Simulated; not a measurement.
Question: Coulomb parameter of the 4f shell of the neodymium ion Nd3+ in the model configuration [Xe] 4f2 5d1, as a second difference U = [E(n + 1) + E(n - 1) - 2 E(n)] / (1)^2 with all orbitals relaxed. "Bare": the charge of the atom changes with n. "Screened": the 5d shell takes up the change at fixed total charge, which measures U(4f,4f) + U(5d,5d) - 2 U(4f,5d). Calculated with a radial shooting solver on a logarithmic mesh with Libxc functionals: scalar-relativistic Kohn-Sham, PBE, spin-unpolarised, spherical densities, finite nucleus; Fermi nuclear charge, rms radius 4.9123 fm. Estimate both.

Answer: U(bare) = 18.783 eV, U(screened by 5d) = 5.350 eV, against the Slater integral F0(4f,4f) = 27.568 eV with frozen orbitals.

Timing: 5 timed runs behind this took 0.12 to 0.13 s of wall time each (median 0.13 s), on one thread (processor not recorded).
